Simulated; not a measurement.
**C3H2F4 (2,3,3,3-tetrafluoropropene): a line through the functionals**

C3H2F4 has 9 atoms, charge 0, and is taken as a singlet. SMILES: `C=C(F)C(F)(F)F`. The shape is that of a PBE0-D4/def2-TZVP optimisation.

The vertical energy of the triplet above the singlet y, in eV, basis def2-SVP; a is the functional's share of exact exchange. Programs: an electronic-structure code.

| functional | program | a | y (eV) |
| --- | --- | --- | --- |
| revPBE | unnamed code | 0 | 4.50 |
| BLYP | unnamed code | 0 | 4.59 |
| B3LYP | unnamed code | 0.2 | ? |
| PBE0 | unnamed code | 0.25 | 4.39 |
| BHLYP | unnamed code | 0.5 | 4.33 |

Task: Fit y = c + s·a to the known rows and predict B3LYP.

Result: 
1. Means of the 4 rows: a = 0.1875, y = 4.452.
2. Σ(Δa)² = 0.17188, Σ(Δa·Δy) = -0.076875, so the slope is -0.076875/0.17188 = -0.44726.
3. Intercept: 4.452 − (-0.44726) × 0.1875 = 4.536. The largest residual of the fit is 0.054.
4. B3LYP: 4.536 + (-0.44726) × 0.2 = 4.45 eV.

The run gave 4.51 eV, so the prediction is off by -0.06 eV, about the largest residual. Exact exchange favours the state with more unpaired electrons. The rows mix families of semi-local functionals, which the line can't see.

Timing: 9 timed runs behind this (inputs of 9 atoms) needed 7.8 to 18 s of wall time each (median 14 s), on one thread of Arm Neoverse V1 or Arm Neoverse V2. The hosts were shared, so the times are rough. The program was a development build.
